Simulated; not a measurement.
Reactions of CBr₃F (`FC(Br)(Br)Br`).

Program: an electronic-structure code. Geometries: PBE0-D4/def2-TZVP. ΔE: electronic, gas phase. CCSD(T)/CBS adds triple-zeta CCSD(T) − MP2 to the extrapolated MP2 energy (def2 sets, frozen cores). This one scheme is used for every species, atoms too. DFT in def2-TZVPP. No spin–orbit coupling; open shells (•) take unrestricted orbitals. Spin–orbit coupling would lower the free atoms: a little for C, F; clearly for Br. For Br outer-core shells are correlated without core-valence functions, so the limit isn't a true one: a few kJ/mol of doubt a bond, and 10 to 20 or more in all where bonds break to atoms. Scalar relativity is left out up to krypton.

```csv
reaction,MP2/CBS(def2) (kJ/mol),CCSD(T)/def2-SVP (kJ/mol),ωB97M-V (kJ/mol)
`FC(Br)(Br)Br` + HCl → `ClC(Br)(Br)Br` + H–F,-17,26,17
`FC(Br)(Br)Br` + H₂ → `FC(Br)Br` + HBr,-90,-118,-105
`FC(Br)(Br)Br` + H–F → `FC(F)(Br)Br` + HBr,3,-54,-31
`FC(Br)(Br)Br` → 3 Br• + C• + F•,1428,1175,1299
`FC(Br)(Br)Br` + H₂ → `BrC(Br)Br` + H–F,-122,-100,-103
```

(1) Give the CCSD(T)/CBS values in the same order. (An estimate is asked.)

Largest T1 diagnostic: 0.010, for `FC(F)(Br)Br`.

Results:

(1) The program gave: -1, -102, -13, 1326, -118 kJ/mol.

Wall times of runs on species here: PBE0-D4/def2-TZVP vibrational analysis (9 runs), 0.15 s to 2 min each. They ran on 2 to 4 threads of various AMD EPYC, Arm Neoverse and Intel Xeon processors (where recorded), plus one NVIDIA H100 GPU for one of the runs. Some shared hosts and GPUs; development build.
